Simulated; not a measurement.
Pu V, 90 electrons, occupied as [Rn] 5f4.

Calculated with a radial shooting solver on a logarithmic mesh with Libxc functionals: Dirac Kohn-Sham, BLYP, spin-unpolarised, spherical densities, finite nucleus; open shells are shared between the two j in proportion to 2j + 1; Fermi nuclear charge, rms radius 5.8948 fm.

Energy parts (hartree):
| part | energy |
|---|---|
| total | -29668.2444 |
| kinetic | 36706.8777 |
| electron-nucleus | -76771.0785 |
| Hartree | 10893.9299 |
| exchange-correlation | -497.9734 |

Orbitals (lengths in bohr, moments of r in powers of bohr; <r^-3> diverges for s and p1/2):
orbital	occ.	eigenvalue (hartree)	<r^-3>
1s1/2	2	-4480.560	-
2s1/2	2	-845.0106	-
2p1/2	2	-816.4985	-
2p3/2	4	-659.8831	38230
3s1/2	2	-215.9578	-
3p1/2	2	-202.7475	-
3p3/2	4	-166.4598	9570
3d3/2	4	-145.3114	1707
3d5/2	6	-138.0350	1297
4s1/2	2	-56.85671	-
4p1/2	2	-50.81993	-
4p3/2	4	-41.25451	2555
4d3/2	4	-31.58661	429.6
4d5/2	6	-29.83885	317.4
4f5/2	6	-17.11960	79.42
4f7/2	8	-16.65551	74.12
5s1/2	2	-13.93263	-
5p1/2	2	-11.53938	-
5p3/2	4	-9.20583	621.3
5d3/2	4	-5.67634	87.58
5d5/2	6	-5.32640	63.79
5f5/2	1.71429	-1.59070	8.182
5f7/2	2.28571	-1.54516	7.487
6s1/2	2	-3.26652	-
6p1/2	2	-2.53993	-
6p3/2	4	-2.12020	108.9
6d3/2	0	-1.25514	10.43
6d5/2	0	-1.21380	7.568
7s1/2	0	-1.16408	-

The highest occupied level is 5f7/2 at -42.046 eV. Summed over all electrons, <r^2> = 47.03 bohr^2, which gives a Langevin (diamagnetic) susceptibility term of -37.2 x 10^-6 cm^3/mol. The density falls to 0.001 e/bohr^3 at r = 3.38 bohr.

Time and hardware: the calculation behind this took 0.19 s of wall time on one thread (processor not recorded).
